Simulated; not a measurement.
Input (BHLYP/def2-TZVPD):

Input:
```yaml
crystal:
  periodic: [false, false, false]
  atoms:
    - {symbol: Na, position_ang: [-0.63922233, -0.48601573, -0.51518672]}
    - {symbol: O, position_ang: [0.71161054, 0.53681843, 0.57326082]}
    - {symbol: H, position_ang: [1.33856133, 1.05162562, 1.08096734]}
basis:
  gaussian:
    orbitals: def2-TZVPD
hamiltonian:
  xc: {name: BHLYP}
total_charge: -1
magnetization: {spin_polarized: true, initial_magnetization: 1}
output: {forces: true}
```

Output:

```
Functional definition: BHLYP
integrals: 0.02 GiB planned
600 factors; their error is unknown
mean field: 0.24 GiB planned
mean field evaluation 1: about -6478.2477 eV, gradient 1.7e1 eV
mean field evaluation 2: about -6477.6047 eV, gradient 2.6e1 eV
mean field evaluation 4: about -6479.7101 eV, gradient 6.7e-1 eV
mean field evaluation 8: about -6479.7225 eV, gradient 1.7e-2 eV
mean field evaluation 16: about -6479.7984 eV, gradient 1.2e-4 eV
mean field -6479.79840528 eV, -238.1281992291 hartree, gradient 3.8e-5 eV, S^2 0.750048; 2 other end points of the search recorded, 0 dependent functions left out
the calculation of the forces begins
reference -6479.79856429 eV, -238.1282050723 hartree; 11, 10 occupied and 73, 74 virtual orbitals, 600 factors
Total energy: -6479.79856429 eV, -238.1282050723 hartree
Atom 0 at    -0.639222    -0.486016    -0.515187 Å, force     0.020055     0.014000     0.016084 eV/Å
Atom 1 at     0.711611     0.536818     0.573261 Å, force     0.404252     0.336962     0.327682 eV/Å
Atom 2 at     1.338561     1.051626     1.080967 Å, force    -0.424307    -0.350963    -0.343767 eV/Å
Dipole moment:     0.702141     0.545440     0.566629 e Å
```
